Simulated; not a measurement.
Born–Oppenheimer molecular dynamics of CH6BClSi (10 atoms, charge 0, multiplicity 1). It goes on from the last frame of an earlier run, with new velocities.

The calculation used RKS B3LYP/STO-3G.

| Item | Value |
| --- | --- |
| ensemble | NVT, Nosé–Hoover chain |
| time step | 0.5 fs |
| steps asked | 150 |
| set temperature | 300 K |
| thermostat | time constant 3 fs, chain length 1 |
| seed | 542015 |

First frame:

```xyz
10
Properties=species:S:1:pos:R:3
C 1.194 0.871 -1.046
B 0.278 -0.329 -0.560
Si 0.334 -0.701 1.461
Cl -0.809 -1.346 -1.589
H 2.225 0.445 -0.879
H 0.995 1.797 -0.450
H 1.197 1.250 -2.043
H -0.332 0.454 1.993
H 1.695 -0.655 1.990
H -0.567 -1.819 1.917
```

Problem. What does the run give?

Solution. All steps were run.

| Quantity | Value |
| --- | --- |
| steps done | 150 |
| time covered | 75 fs |
| mean temperature over the second half | 297 K |
| spread of the potential energy over the second half | 7.3 meV per atom |
| mean potential energy of the second half above the start | -17.4 meV per atom |

The conserved energy stayed within 0.26 meV per atom of its start (net change -0.19 meV per atom), so the integration is sound. A run of 0.075 ps of so small a system gives no equilibrium averages. Limits of this set-up: minimal basis.

Problem. What happens to the structure?

Solution. The same pairs are bonded in the first frame and the last. Pairs count as bonded within 1.25 times the sum of covalent radii (0.12 Å more for H–H). Another seed would give other details.

Problem. How do temperature and energy run in time?

Solution. 
```csv
time (fs),T (K),potential energy less start (eV),conserved less start (meV/atom)
0.0,300,0.000,0.00
2.5,292,0.026,-0.05
5.0,387,-0.054,-0.10
7.5,301,-0.054,-0.08
10.0,275,-0.111,-0.12
12.5,285,-0.177,-0.13
15.0,334,-0.270,-0.14
17.5,289,-0.314,-0.24
20.0,156,-0.215,-0.12
22.5,273,-0.250,-0.20
25.0,400,-0.200,-0.10
27.5,394,-0.149,-0.10
30.0,277,-0.123,-0.13
32.5,234,-0.130,-0.07
35.0,379,-0.280,-0.22
37.5,262,-0.233,-0.13
40.0,223,-0.215,-0.16
42.5,287,-0.220,-0.16
45.0,329,-0.169,-0.10
47.5,369,-0.153,-0.12
50.0,295,-0.112,-0.09
52.5,342,-0.204,-0.09
55.0,341,-0.330,-0.26
57.5,131,-0.212,-0.13
60.0,165,-0.210,-0.21
62.5,289,-0.140,-0.06
65.0,619,-0.129,-0.10
67.5,358,-0.022,-0.01
70.0,203,-0.058,-0.10
72.5,252,-0.183,-0.15
75.0,291,-0.259,-0.19
```

Time of the run: 4.1 min on 1 thread of Arm Neoverse V2, on a shared host, peak memory 0.09 GiB.
